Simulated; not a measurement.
Program: an electronic-structure code.

input.yaml

```yaml
accuracy: low
crystal:
  lattice:
    - [0.0, 5.605281, 5.605281]
    - [5.605281, 0.0, 5.605281]
    - [5.605281, 5.605281, 0.0]
  atoms:
    - { symbol: Si, position: [0.0, 0.0, 0.0] }
    - { symbol: Si, position: [0.125, 0.125, 0.125] }
    - { symbol: Si, position: [0.0, 0.0, 0.5] }
    - { symbol: Si, position: [0.125, 0.125, 0.625] }
    - { symbol: Si, position: [0.0, 0.5, 0.0] }
    - { symbol: Si, position: [0.125, 0.625, 0.125] }
    - { symbol: Si, position: [0.0, 0.5, 0.5] }
    - { symbol: Si, position: [0.125, 0.625, 0.625] }
    - { symbol: Si, position: [0.5, 0.0, 0.0] }
    - { symbol: Si, position: [0.625, 0.125, 0.125] }
    - { symbol: Si, position: [0.5, 0.0, 0.5] }
    - { symbol: Si, position: [0.625, 0.125, 0.625] }
    - { symbol: Si, position: [0.5, 0.5, 0.0] }
    - { symbol: Si, position: [0.625, 0.625, 0.125] }
    - { symbol: Si, position: [0.5, 0.5, 0.5] }
    - { symbol: Si, position: [0.625, 0.625, 0.625] }
basis:
  ecutwfc: 420.0
kpoints:
  mp_grid: { grid: [2, 2, 2] }
hamiltonian:
  xc: pbe
scf:
  occupations: { method: fermi_dirac, width: 0.3 }
  lower_state_search: "off"
  max_iter: 88
md:
  timestep: 2
  n_steps: 25
  ensemble: nve
  temperature: 300.0
  initial_velocities: maxwell_boltzmann
  seed: 10190
  friction: 0.02
  temperature_schedule: [{ n_steps: 10, end_temperature: 100.0 }]
```

Run as:

```bash
$ dft run input.yaml --threads 1 --pin off --max-ram 3072MiB --backend cpu --events-out ev --progress --plain --runs-dir out
```

Task: What does the program answer?

Result: The program refused the input.

```
Error: invalid value for `md.friction`: only applies to ensemble: nvt_langevin or npt_langevin — drop it or switch ensemble
```

The PBE dynamics run behind this (16 atoms in its input) lasted 0.02 s of wall time on one thread of Intel Xeon 6975P-C (Granite Rapids). The host was shared, so the time is rough. The program was a development build.
